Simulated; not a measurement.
Results of a calculation; reference values are marked as such.
Valence configurations of Np II (all share [Rn]). Code: a radial shooting solver on a logarithmic mesh with Libxc functionals. Model: Dirac Kohn-Sham, PBE, spin-unpolarised, spherical densities, finite nucleus; open shells fill j = l - 1/2 first; Fermi nuclear charge, rms radius 5.7436 fm. Energies are relative to 5f4 6d1 7s1; eigenvalues in eV.

valence          E (eV)  e(5f5/2)  e(6d3/2)  e(7p1/2)  e(7s1/2)
5f5 7s1          -1.295    -7.473         -         -    -8.774
5f4 7s2          -1.078   -11.910         -         -   -10.040
5f4.5 6d0.5 7s1  -0.893    -8.908    -7.628         -    -9.069
5f4 6d1 7s1       0.000   -10.447    -8.142         -    -9.354
5f5 7s0.5 7p0.5   0.248    -7.953         -    -5.973    -9.073
5f5 6d1           0.451    -6.336    -6.352         -         -
5f3.5 6d1 7s1.5   0.979   -12.822    -9.152         -    -9.970
5f4 6d1 7p1       3.316   -11.399    -8.877    -6.577         -
5f3 6d3           4.268   -12.257    -8.199         -         -
5f2 6d3 7s1       9.226   -17.272   -10.198         -   -10.329

NIST lists [Rn] 5f4 6d1 7s1 as the ground configuration; this level of theory puts 5f5 7s1 lower, by 1.295 eV. The energies are those of spherical spin-averaged densities, not of single terms.

Time and hardware: 10 timed runs behind this needed 0.19 to 0.22 s of wall time each (median 0.2 s), on one thread (processor not recorded).
